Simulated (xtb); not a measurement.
F2La, charge +1, singlet, at a GFN2-xTB geometry (such geometries of metal compounds can be far from the true shape) (the multiplicity is a formal guess), atoms displaced at random by about 0.02 Å a coordinate.

The xtb input:
```
$ xtb mol.xyz --gfn 2 --chrg 1 --opt --json

# file mol.xyz
3

La     0.33468314     0.23274823     0.07337246
F     -1.56295646     0.24851061    -1.27965722
F     -0.62682519    -1.71820345     0.85998357
```

### Question
What is the computed HOMO-LUMO gap (xtb with GFN2-xTB)?

### Answer
1.53 eV

### Question
Give the total energy at the end of the optimisation at the level GFN2-xTB.

### Answer
-10.2252 Eh
